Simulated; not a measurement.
Values are calculated unless marked as measured or tabulated.
Species: the radon ion Rn4+. Configuration: [Hg] 6p1 5f1 (not the ground configuration).

Code: a radial shooting solver on a logarithmic mesh with Libxc functionals. Model: scalar-relativistic Kohn-Sham, PBE, spin-polarised, spherical densities, finite nucleus; open shells are filled with parallel spins first (spin-orbit coupling, left out, can overturn this in heavy ions); Fermi nuclear charge, rms radius 5.6915 fm.

Energy parts (hartree):
total: -23542.9495
kinetic: 26977.2354
electron-nucleus: -58919.9470
Hartree: 8817.8378
exchange-correlation: -418.0758

Orbitals (lengths in bohr, moments of r in powers of bohr; <r^-3> diverges for s and p1/2):
| orbital | occ. | eigenvalue (hartree) | <r^-3> | <r^4> | <1/r> | <r^2> |
|---|---|---|---|---|---|---|
| 1s up | 1 | -3623.357 | - | 2.784e-07 | 109.2 | 0.0003153 |
| 1s down | 1 | -3623.356 | - | 2.784e-07 | 109.2 | 0.0003153 |
| 2s up | 1 | -661.1983 | - | 0.00003935 | 25.70 | 0.004753 |
| 2s down | 1 | -661.1980 | - | 0.00003935 | 25.70 | 0.004753 |
| 2p up | 3 | -561.1668 | 35850 | 0.00003375 | 22.18 | 0.004119 |
| 2p down | 3 | -561.1661 | 35850 | 0.00003375 | 22.18 | 0.004119 |
| 3s up | 1 | -163.3797 | - | 0.001400 | 9.516 | 0.03048 |
| 3s down | 1 | -163.3779 | - | 0.001400 | 9.516 | 0.03048 |
| 3p up | 3 | -135.0778 | 8469 | 0.001598 | 8.506 | 0.03196 |
| 3p down | 3 | -135.0759 | 8469 | 0.001598 | 8.506 | 0.03196 |
| 3d up | 5 | -107.8956 | 995.2 | 0.001228 | 7.949 | 0.02651 |
| 3d down | 5 | -107.8941 | 995.2 | 0.001228 | 7.949 | 0.02651 |
| 4s up | 1 | -40.17003 | - | 0.02955 | 4.123 | 0.1435 |
| 4s down | 1 | -40.16816 | - | 0.02955 | 4.123 | 0.1435 |
| 4p up | 3 | -30.89838 | 2141 | 0.04009 | 3.680 | 0.1654 |
| 4p down | 3 | -30.89659 | 2141 | 0.04008 | 3.680 | 0.1653 |
| 4d up | 5 | -20.69183 | 225.5 | 0.05221 | 3.318 | 0.1831 |
| 4d down | 5 | -20.68992 | 225.5 | 0.05220 | 3.318 | 0.1831 |
| 4f up | 7 | -9.56760 | 48.01 | 0.07173 | 2.952 | 0.1961 |
| 4f down | 7 | -9.56514 | 48.02 | 0.07167 | 2.952 | 0.1960 |
| 5s up | 1 | -8.99285 | - | 0.6196 | 1.791 | 0.6610 |
| 5s down | 1 | -8.98574 | - | 0.6178 | 1.792 | 0.6603 |
| 5p up | 3 | -6.28497 | 446.2 | 1.051 | 1.544 | 0.8508 |
| 5p down | 3 | -6.27506 | 447.2 | 1.043 | 1.546 | 0.8483 |
| 5d up | 5 | -3.28252 | 34.80 | 2.653 | 1.227 | 1.303 |
| 5d down | 5 | -3.26310 | 35.16 | 2.584 | 1.233 | 1.289 |
| 5f up | 1 | -0.92733 | 1.797 | 49.98 | 0.6116 | 5.249 |
| 5f down | 0 | -0.87331 | 1.886 | 49.52 | 0.6197 | 5.192 |
| 6s up | 1 | -2.29684 | - | 16.36 | 0.7411 | 3.402 |
| 6s down | 1 | -2.23807 | - | 16.21 | 0.7460 | 3.380 |
| 6p up | 1 | -1.67080 | 71.79 | 33.70 | 0.6109 | 4.864 |
| 6p down | 0 | -1.60686 | 71.99 | 34.09 | 0.6108 | 4.883 |

The highest occupied level is 5f up at -25.234 eV. The configuration is held as typed, so some empty levels lie below it. Spin moment in Bohr magnetons: 2. The electron density at the nucleus is 4.094e+06 e/bohr^3 (large components only). Summed over all electrons, <r^2> = 42.68 bohr^2, which gives a Langevin (diamagnetic) susceptibility term of -33.8 x 10^-6 cm^3/mol. The spin density at the nucleus is -16.36 e/bohr^3 (1s -0.76, 2s 0.23, 3s -0.29, 4s 0.66, 5s -3.19, 6s -13.01).

Time and hardware: the run behind this took 0.31 s of wall time on one thread (processor not recorded).
